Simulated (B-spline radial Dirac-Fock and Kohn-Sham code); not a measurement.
Form factor and incoherent scattering function of U⁹⁰⁺

System: uranium as U⁹⁰⁺, 1s2.

These are calculated numbers from a radial atomic solver; the model is Dirac-Fock orbitals of the configuration average with a finite nucleus. f₀ is the Fourier transform of the spherical electron density, S the Waller-Hartree incoherent function, and s = sin θ/λ. The electron scattering factor follows from the Mott-Bethe formula f_e = 0.023934 Å⁻¹·(Z − f₀)/s².

| s (Å⁻¹) | f₀ | S | f_e (Å) |
| --- | --- | --- | --- |
| 0 | 2.000 | 0.000 | – |
| 0.05 | 2.000 | 0.000 | 861.624 |
| 0.06 | 2.000 | 0.000 | 598.350 |
| 0.07 | 2.000 | 0.000 | 439.604 |
| 0.09 | 2.000 | 0.000 | 265.933 |
| 0.11 | 2.000 | 0.000 | 178.022 |
| 0.13 | 2.000 | 0.000 | 127.459 |
| 0.16 | 2.000 | 0.000 | 84.143 |
| 0.2 | 2.000 | 0.000 | 53.852 |
| 0.24 | 2.000 | 0.000 | 37.397 |
| 0.29 | 2.000 | 0.001 | 25.613 |
| 0.36 | 2.000 | 0.001 | 16.621 |
| 0.44 | 1.999 | 0.001 | 11.126 |
| 0.53 | 1.999 | 0.002 | 7.669 |
| 0.65 | 1.998 | 0.003 | 5.098 |
| 0.79 | 1.998 | 0.005 | 3.452 |
| 0.96 | 1.996 | 0.007 | 2.337 |
| 1.17 | 1.995 | 0.010 | 1.574 |
| 1.43 | 1.992 | 0.016 | 1.053 |
| 1.74 | 1.988 | 0.023 | 0.712 |
| 2.12 | 1.983 | 0.034 | 0.479 |
| 2.58 | 1.975 | 0.050 | 0.324 |
| 3.14 | 1.963 | 0.073 | 0.219 |

f₀ starts at the number of electrons, 2. The sum of ⟨r²⟩ over the electrons is 0.0005179 bohr². For an ion f_e diverges as s goes to zero, because of the net charge.
